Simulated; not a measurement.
Final energies of W(O)3 in kcal/mol relative to the state "singlet", each level at its own relaxed geometry (unnamed code in def2-TZVP with def2 ECPs; open shells unrestricted; singlets unrestricted at PBE, unrestricted at r2SCAN, unrestricted at B3LYP (VWN5), unrestricted at PBE0). A star marks a level that ends at another structure (bonds, symmetry or shape) than PBE0. Multiplicity 5 is not shown (unconverged, doubtful, dissociated or too high). An optimiser finds the nearest stationary point, so a lower structure may exist.

The multiplicity alone is fixed; the levels may sit in different spatial states of the open shells.

The structure taken as zero, at PBE0/def2-TZVP with def2 ECPs:

```xyz
4

W     -0.1942    -0.3372    -0.2624
O      1.4911    -0.2079    -0.5568
O     -0.4026    -0.6489     1.4118
O     -0.8942     1.1940    -0.5927
```
Charge 0, spin multiplicity 1.

| state | ends at PBE0 as | PBE | r2SCAN | B3LYP (VWN5) | PBE0 |
|---|---|---|---|---|---|
| singlet | bonds of the start, pyramidal, angles summing to 322° (C3v) | 0.0 | 0.0 | 0.0 | 0.0 |
| triplet | bonds of the start, pyramidal, angles summing to 346° (Cs) | 39.0* | 35.8 | 35.1 | [?] |

**Question.** Estimate the withheld PBE0 energies.

**Answer.** 
- triplet, PBE0: 35.4

* triplet, PBE: same bonds, pyramidal, angles summing to 338° (C3v); against PBE0: O–W 1.77 against 1.71/1.90 Å, perhaps another electronic state.

Spin–orbit coupling is left out, which matters for heavy atoms.
